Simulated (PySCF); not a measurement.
BeH5NOSi. Atoms are numbered in the order given.

```xyz
9

Be    -0.5110     0.6090     1.0614
N     -1.1047     1.2874     2.2557
H     -1.0361     0.9627     3.2158
H     -1.6444     2.1478     2.2403
O      0.0509    -0.0353    -0.0721
Si     0.6738    -0.7972    -1.3920
H     -0.3873    -1.5715    -2.1020
H      1.7547    -1.7417    -0.9816
H      1.2495     0.1988    -2.3436
```
Charge 0, spin multiplicity 1.

Geometry optimised at B3LYP-D3(BJ)/def2-SVP. Other conformers were not sampled.

These are PBE/def2-TZVPD (PySCF) values and carry that method's errors.

Mulliken values depend strongly on the basis, most of all with diffuse functions as here. ESP charges are fitted to the potential on shells at 1.4 to 2.0 van der Waals radii. Atomic charges (e):

| atom | Mulliken | meta-Löwdin | ESP fit | IAO |
|---|---|---|---|---|
| Be1 | -0.70 | 1.41 | 1.17 | 1.58 |
| N2 | -0.17 | ? | -1.61 | -1.29 |
| H3 | 0.19 | 0.22 | 0.50 | 0.27 |
| H4 | 0.19 | 0.22 | 0.49 | 0.27 |
| O5 | 0.45 | ? | -0.71 | -1.22 |
| Si6 | 0.13 | ? | 0.36 | 0.83 |
| H7 | -0.03 | -0.11 | -0.07 | -0.15 |
| H8 | -0.03 | -0.11 | -0.07 | -0.15 |
| H9 | -0.03 | -0.11 | -0.06 | -0.15 |

### Question
Some entries are withheld; supply them. (Estimate from the structure and the level; the computed values follow.)

### Answer

- N2, meta-Löwdin: -1.09
- O5, meta-Löwdin: -1.13
- Si6, meta-Löwdin: 0.71
